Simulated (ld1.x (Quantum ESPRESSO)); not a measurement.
Logarithmic derivatives: radium (Ra), PAW

* Element: Ra (Z = 88)
* Generator: ld1.x (Quantum ESPRESSO) 7.5
* Type: PAW
* Functional: PBE
* Relativity: scalar-relativistic
* Frozen core: [Xe] 4f14 5d10
* Valence charge: 10
* Reference configuration: 6s2 6p6 6d0 7s2 7p0
* Partial waves: 6s (bound): rcut 2.10, rcutus 2.50 bohr; 7s (bound): rcut 2.10, rcutus 2.50 bohr; 6p (bound): rcut 3.25, rcutus 4.20 bohr; 7p (bound, empty): rcut 3.25, rcutus 4.20 bohr; 6d (bound, empty): rcut 4.30, rcutus 4.70 bohr; 6d channel at 2.15 Ry: rcut 4.30, rcutus 4.70 bohr
* Local potential: all-electron potential smoothed inside 3.60 bohr (lloc = -1)
* Core correction: Bessel-smoothed model core inside 2.10 bohr
* Augmentation charge: BG, radius 2.15 bohr

The phase is arctan(r·u′/u) with u = r·R(r), unwrapped; energies in Ry, scanned from -5 to 5 Ry. A pole is an energy at which the radial function vanishes at the test radius. The pseudo phase is shifted by a multiple of π to meet the all-electron one at the reference energy, and phase errors are pseudo minus all-electron; the curves can meet again beyond the range given. Levels narrower than the energy grid can be missing from the lists of poles.

```json
{"channel": "s", "radius (bohr)": "5.10", "reference energy (Ry)": "-0.24", "poles, all-electron": "0.17, 2.48", "poles, pseudo": "0.16, 2.09, 4.27", "unbroken range about the reference energy with phases within 0.05 rad": "below 0.9", "phase error 1 Ry above the reference energy (rad)": "-0.024"}
{"channel": "p", "radius (bohr)": "5.10", "reference energy (Ry)": "-0.07", "poles, all-electron": "-1.20, 0.76, 3.32", "poles, pseudo": "-1.20, 0.34, 3.28", "unbroken range about the reference energy with phases within 0.05 rad": "-0.1 to 0.0", "phase error 1 Ry above the reference energy (rad)": "-0.506"}
{"channel": "d", "radius (bohr)": "5.10", "reference energy (Ry)": "-0.10", "poles, all-electron": "0.10, 1.82, 4.67", "poles, pseudo": "0.10, 1.82, 4.59", "unbroken range about the reference energy with phases within 0.05 rad": "the whole range", "phase error 1 Ry above the reference energy (rad)": "+0.007"}
```

The ghost test of this file was not conclusive. Its overlap operator is not positive definite in a basis up to 400 Ry (lowest eigenvalue s -0.03, p -17.61), so the file is unfit for use: the generalised eigenproblem breaks down once the basis is large enough, and its test numbers describe a broken file.

Phases in the s channel:

| E (Ry) | all-electron | pseudo |
| --- | --- | --- |
| -5.00 | 1.480 | 1.480 |
| -4.74 | 1.477 | 1.477 |
| -4.48 | 1.474 | 1.474 |
| -4.22 | 1.471 | 1.471 |
| -3.96 | 1.467 | 1.467 |
| -3.70 | 1.463 | 1.463 |
| -3.44 | 1.459 | 1.459 |
| -3.18 | 1.454 | 1.454 |
| -2.92 | 1.448 | 1.448 |
| -2.66 | 1.440 | 1.440 |
| -2.40 | 1.434 | 1.434 |
| -2.14 | 1.423 | 1.423 |
| -1.88 | 1.411 | 1.411 |
| -1.62 | 1.394 | 1.394 |
| -1.36 | 1.371 | 1.371 |
| -1.10 | 1.336 | 1.336 |
| -0.84 | 1.273 | 1.272 |
| -0.58 | 1.108 | 1.108 |
| -0.32 | -0.007 | -0.008 |
| -0.06 | -1.383 | -1.383 |
| 0.20 | -1.588 | -1.589 |
| 0.46 | -1.693 | -1.698 |
| 0.72 | -1.814 | -1.833 |
| 0.98 | -2.117 | -2.258 |
| 1.24 | -3.645 | -4.064 |
| 1.50 | -4.404 | -4.510 |
| 1.76 | -4.568 | -4.631 |
| 2.02 | -4.641 | -4.698 |
| 2.28 | -4.686 | -4.753 |
| 2.54 | -4.720 | -4.824 |
| 2.80 | -4.751 | -4.994 |
| 3.06 | -4.785 | -6.728 |
| 3.32 | -4.830 | -7.637 |
| 3.58 | -4.908 | -7.755 |
| 3.84 | -5.118 | -7.806 |
| 4.10 | -6.487 | -7.837 |
| 4.36 | -7.517 | -7.862 |
| 4.62 | -7.687 | -7.885 |
| 4.88 | -7.754 | -7.910 |

Time and hardware: the run behind this took 1.6 s (wall time) on one thread (processor not recorded).
